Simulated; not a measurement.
System: SrF, net charge 1, singlet state. SMILES: [F][Sr+]
Coordinates optimised at B3LYP-D3(BJ)/def2-TZVP:
```
Sr
F 1 2.0189
```
Charge +1, spin multiplicity 1.

Wanted: vertical triplet-singlet gap, E(triplet) - E(singlet), in eV. Conventions: UHF or UKS for open shells; each state is the SCF solution reached for its charge and spin; def2 sets with scalar-relativistic core potentials past Kr; spin-orbit terms left out; STO-3G and 3-21G all-electron and non-relativistic. First-principles rows: single points at B3LYP-D3(BJ) geometries. The spin state of an ion or metal species was assumed, not searched. Levels can end on unlike triplets.

| species | coefficient | E at B3LYP/STO-3G, Eh | E at PBE0/def2-TZVPD, Eh |
|---|---|---|---|
| charge 1, triplet | +1 | -3198.70517 | -130.10323 |
| charge 1, singlet | -1 | -3198.79456 | -130.35531 |

 1 Eh = 27.2114 eV.

### Question
Work the quantity out at each level.

### Answer

- B3LYP/STO-3G: the sum of coefficient times E is 0.08939 Eh, or 2.432 eV. Result: 2.43 eV.
- PBE0/def2-TZVPD: the sum of coefficient times E is 0.25208 Eh, or 6.859 eV. Result: 6.86 eV.
